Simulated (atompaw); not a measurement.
# Os: PAW (atompaw) pseudisation with PBE, scalar-relativistic reference atom.

* Element: osmium (Os)
* Generator: atompaw 4.2.0.5
* Type: PAW
* Functional: PBE
* Relativity: scalar-relativistic
* Frozen core: [Kr] 4d10 4f14
* Valence charge: 16
* Reference configuration: 5s2 5p6 5d6 6s1.75 6p0.25
* Partial waves: 5s (bound): rc 1.35 bohr; 6s (bound): rc 2.10 bohr; 5p (bound): rc 1.55 bohr; 6p (bound): rc 2.00 bohr; 5d (bound): rc 2.10 bohr; 5d channel at 1.45 Ry: rc 2.10 bohr
* Local potential: troulliermartins scheme with l = 3 at 0 Ry, radius 2.00 bohr
* Core correction: smooth core density matched at 1.50 bohr
* Augmentation charge: sinc compensation charge, radius 1.80 bohr; PAW radius 2.10 bohr; waves and projectors: custom polynom gramschmidtortho

**Question.** Does the generator finish with these settings?

**Answer.** Yes, a potential is produced.

**Question.** Estimate the cutoffs (Ry, on a coarse ladder) from which the occupation-weighted sum of valence levels, in a spherical-Bessel basis at the reference potential, stays within 10 and 1 mRy of its value at 400 Ry.

**Answer.** 40 Ry and 55 Ry.

**Question.** What does a ghost test show?

**Answer.** No extra level below or beside the all-electron valence levels (s, p, d, f tested).

**Question.** Is the overlap operator S = 1 + Σ q|β⟩⟨β| positive definite (Bessel basis up to 400 Ry)?

**Answer.** Yes: its lowest eigenvalue is 0.48 (s channel).

Run time: the atompaw run behind this took 12 s (wall time) on one thread (processor not recorded).
